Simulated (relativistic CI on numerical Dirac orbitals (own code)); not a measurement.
# Electric-dipole lines of Cm4+

Calculated at this level of theory: Dirac-Coulomb-Breit CI, separate exchange-only KLI orbitals for each configuration, a model potential for QED, valence Slater integrals scaled by 0.85, P86 correlation energy added to each configuration (own radial code, finite nucleus).

Configuration list (outside the closed core [Rn]): 5f6, 5f5 6d, 5f5 7s, 5f5 7d, 5f5 8s, 5f5 9s, 5f4 7s2, 5f3 6d 7s2, 5f3 7s2 7d, 5f3 7s2 8s, 5f3 7s2 9s. Double excitations out of closed p, d and f shells are left out; levels of such configurations are missing from the list, as are those of other unlisted configurations, and high levels can miss mixing partners.

```
λ vac (nm)         Lower               Upper   A (s⁻¹)  E lower (cm⁻¹)  E upper (cm⁻¹)
    91.030  5f6 7F_1 [2]  5f5 6d 7F°_2 [328]  5.11e+08          3396.1        113250.3
    91.188  5f6 7F_2 [3]  5f5 6d 7F°_3 [351]  6.33e+08          6624.6        116287.8
    91.262  5f6 7F_3 [4]  5f5 6d 7F°_4 [373]  6.59e+08          9394.5        118969.6
    92.376  5f6 7F_5 [6]  5f5 6d 7F°_6 [397]  2.80e+08         13673.1        121926.7
    92.667  5f6 7F_5 [6]  5f5 6d 5F°_5 [394]  3.97e+08         13673.1        121585.9
    93.270  5f6 7F_4 [5]  5f5 6d 7F°_4 [373]  7.15e+08         11754.5        118969.6
    93.356  5f6 7F_6 [8]  5f5 6d 7F°_6 [397]  1.20e+09         14810.3        121926.7
    93.542  5f6 7F_5 [6]  5f5 6d 7F°_5 [386]  7.47e+08         13673.1        120577.1
    93.551  5f6 7F_3 [4]  5f5 6d 7F°_3 [351]  6.14e+08          9394.5        116287.8
    93.786  5f6 7F_2 [3]  5f5 6d 7F°_2 [328]  5.71e+08          6624.6        113250.3
    94.548  5f6 7F_6 [8]  5f5 6d 7F°_5 [386]  5.10e+08         14810.3        120577.1
    94.970  5f6 7F_5 [6]  5f5 6d 7F°_4 [373]  6.40e+08         13673.1        118969.6
    95.663  5f6 7F_4 [5]  5f5 6d 7F°_3 [351]  6.51e+08         11754.5        116287.8
    96.376  5f6 7F_5 [6]  5f5 6d 7G°_6 [357]  2.64e+08         13673.1        117433.5
    96.771  5f6 7F_4 [5]  5f5 6d 7G°_5 [344]  3.84e+08         11754.5        115091.7
    96.844  5f6 7F_1 [2]  5f5 6d 7G°_2 [292]  4.85e+08          3396.1        106654.6
    97.335  5f6 7F_3 [4]  5f5 6d 7G°_4 [321]  2.95e+08          9394.5        112132.7
    97.738  5f6 7F_2 [3]  5f5 6d 7G°_3 [300]  5.74e+08          6624.6        108938.7
    99.903  5f6 7F_5 [6]  5f5 6d 7G°_6 [333]  2.29e+08         13673.1        113770.3
    99.982  5f6 7F_6 [8]  5f5 6d 5H°_7 [338]  4.13e+08         14810.3        114828.4
```

Terms are leading LS components. Brackets give the number of a level in order of energy, since labels repeat. The list gives strong lines, with weight on those to low levels, without lines whose two gauges differ by over a factor of 2.5, among the lowest 400 of 6282 levels, so that lines to higher ones, which can be the strongest, are missing. Levels whose partners in the same complex of configurations lie outside the list can be far off, and so can their lines. Rates are taken at the computed energies, electric ones in the length gauge.

At this charge configurations can still be misplaced by up to about 7 % of their energy. Levels and lines within the n = 5 or 6 shells can be off by up to 10 % or somewhat more, and those that change n by about 2 %, since core polarisation is missing.

LS names give the leading component of a level, which can be under half, so a name can repeat, a term be missing and a line seem to break the LS rules.

Time and hardware: the run behind this took 14 s of wall time on one thread of Intel Xeon Platinum 8488C (Sapphire Rapids). The host was shared with other jobs.
